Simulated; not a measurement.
No68+, 34 electrons, occupied as [Ar] 3d10 4s2 4p4. Calculated with a radial shooting solver on a logarithmic mesh with Libxc functionals: scalar-relativistic Kohn-Sham, PBEsol, spin-polarised, spherical densities, finite nucleus; open shells are filled with parallel spins first (spin-orbit coupling, left out, can overturn this in heavy ions); Fermi nuclear charge, rms radius 5.9 fm (estimated from 0.836 A^(1/3) + 0.57 fm).

Normalised radial functions P(r) = r R(r), r in bohr:

r	3p down	4s up	4p up
0.0007903	0.0225	0.4026	0.0137
0.0009966	0.0322	0.4579	0.0197
0.001267	0.0468	0.5185	0.0286
0.001598	0.0670	0.5781	0.0409
0.002031	0.0969	0.6374	0.0592
0.002562	0.1379	0.6874	0.0842
0.003256	0.1978	0.7234	0.1208
0.004107	0.2785	0.7330	0.1699
0.005221	0.3930	0.7031	0.2395
0.006584	0.5412	0.6206	0.3294
0.00837	0.7401	0.4637	0.4494
0.01056	0.9779	0.2327	0.5918
0.01331	1.2515	-0.0745	0.7535
0.01692	1.5427	-0.4459	0.9205
0.02134	1.7739	-0.7957	1.0431
0.02713	1.8631	-1.0403	1.0650
0.03421	1.6829	-1.0324	0.9074
0.04349	1.1033	-0.6564	0.4911
0.05485	0.1311	0.0605	-0.1522
0.06973	-1.1568	0.9451	-0.9155
0.08794	-2.3320	1.4997	-1.4302
0.1118	-3.0146	1.2648	-1.3227
0.141	-2.8828	0.1301	-0.4109
0.1792	-2.0657	-1.4304	1.0361
0.226	-1.1016	-2.3701	2.1315
0.285	-0.4115	-2.2034	2.2614
0.3624	-0.0939	-1.2690	1.4920
0.457	-0.0130	-0.4595	0.6267
0.5809	-0.0008	-0.0898	0.1468
0.7326	0.0000	-0.0093	0.0188

3p down: eigenvalue -10168.1 eV, 1 radial node at r = 0.0563 bohr, <r> = 0.130 bohr, 90 % of the charge inside 0.194 bohr. 4s up: eigenvalue -5743.3 eV, 3 radial nodes at r = 0.0126, 0.0539, 0.144 bohr, <r> = 0.247 bohr, 90 % of the charge inside 0.349 bohr. 4p up: eigenvalue -5135.2 eV, 2 radial nodes at r = 0.0522, 0.151 bohr, <r> = 0.262 bohr, 90 % of the charge inside 0.373 bohr.

Cost: the calculation behind this took 0.19 s on one thread (processor not recorded).
